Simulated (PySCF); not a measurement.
NICS in isomers of C7H8P2.

NICS = −σ at a ghost point: NICS(0) at the centroid of the ring atoms, NICS(1) 1 Å to either side along the normal of their mean plane, zz for the tensor component along that normal. Level: GIAO PBE0/pcSseg-1 (PySCF, non-relativistic, gas phase) on the GFN2-xTB geometries, one conformer each. Atom numbers follow the mapped SMILES.

Question: Order these rings by mean NICS(1)zz, lowest (most negative) first (ppm).
A. ring C2–C3–C4–C5–C6–C7 in `[H]/[P:9]=[P:8]/[c:7]1[c:2]([CH3:1])[cH:3][cH:4][cH:5][cH:6]1`
B. ring C4–C5–C6–C7–C8–C9 in `[H]/[P:1]=[P:2]/[CH2:3][c:4]1[cH:5][cH:6][cH:7][cH:8][cH:9]1`
C. ring C1–C2–P3–C4–P8–C9 in `[cH:1]1[cH:2][p:3][c:4]([CH:5]2[CH2:6][CH2:7]2)[p:8][cH:9]1`
D. ring C3–P4–C5–C6–P7–C8 in `[CH2:1]=[CH:2][c:3]1[p:4][cH:5][cH:6][p:7][c:8]1[CH3:9]`
E. ring C2–C3–C4–C5–C6–C9 in `[H]/[P:8]=[P:7]/[c:6]1[cH:5][cH:4][cH:3][c:2]([CH3:1])[cH:9]1`
F. ring C3–C4–C5–P6–C7–P9 in `[CH2:1]=[CH:2][c:3]1[cH:4][cH:5][p:6][c:7]([CH3:8])[p:9]1`

Answer: B (-27.7), A (-26.6), E (-25.2), C (-23.2), F (-22.1), D (-20.9).

```json
{"SMILES": "[H]/P=P/Cc1ccccc1", "ring": "6-membered carbocycle; formal bonds all aromatic", "NICS(0)": "-8.4", "NICS(1)": "-11.1", "NICS(1)zz": "-27.7", "HOMA": "1.00", "rms pucker (Å)": "0.00", "ring atoms with four or more neighbours": "0"}
{"SMILES": "[H]/P=P/c1ccccc1C", "ring": "6-membered carbocycle; formal bonds all aromatic", "NICS(0)": "-7.5", "NICS(1)": "-10.5", "NICS(1)zz": "-26.6", "HOMA": "0.99", "rms pucker (Å)": "0.00", "ring atoms with four or more neighbours": "0"}
{"SMILES": "[H]/P=P/c1cccc(C)c1", "ring": "6-membered carbocycle; formal bonds all aromatic", "NICS(0)": "-6.9", "NICS(1)": "-10.3", "NICS(1)zz": "-25.2", "HOMA": "0.99", "rms pucker (Å)": "0.00", "ring atoms with four or more neighbours": "0"}
{"SMILES": "c1cpc(C2CC2)pc1", "ring": "6-membered ring with 2 P; formal bonds all aromatic", "NICS(0)": "-6.3", "NICS(1)": "-9.7", "NICS(1)zz": "-23.2", "HOMA": "0.86", "rms pucker (Å)": "0.00", "ring atoms with four or more neighbours": "0"}
{"SMILES": "C=Cc1ccpc(C)p1", "ring": "6-membered ring with 2 P; formal bonds all aromatic", "NICS(0)": "-5.9", "NICS(1)": "-9.3", "NICS(1)zz": "-22.1", "HOMA": "0.83", "rms pucker (Å)": "0.01", "ring atoms with four or more neighbours": "0"}
{"SMILES": "C=Cc1pccpc1C", "ring": "6-membered ring with 2 P; formal bonds all aromatic", "NICS(0)": "-5.4", "NICS(1)": "-8.9", "NICS(1)zz": "-20.9", "HOMA": "0.79", "rms pucker (Å)": "0.00", "ring atoms with four or more neighbours": "0"}
```

NICS(0) gives the same order. The isotropic NICS(1) gives the same order. Over the 6 rings with a HOMA value its correlation coefficient with NICS(1)zz is -0.96. HOMA uses Krygowski's 1993 parameters. NICS(1) and NICS(1)zz are means over the two faces.

Time and hardware: 6 timed runs behind this (PBE0/pcSseg-1 NMR shielding; inputs of 17 atoms) needed 40 s to 1.8 min of wall time each (median 46 s), on one thread of Arm Neoverse V2 (where recorded). Some machines were shared, so the times are rough.
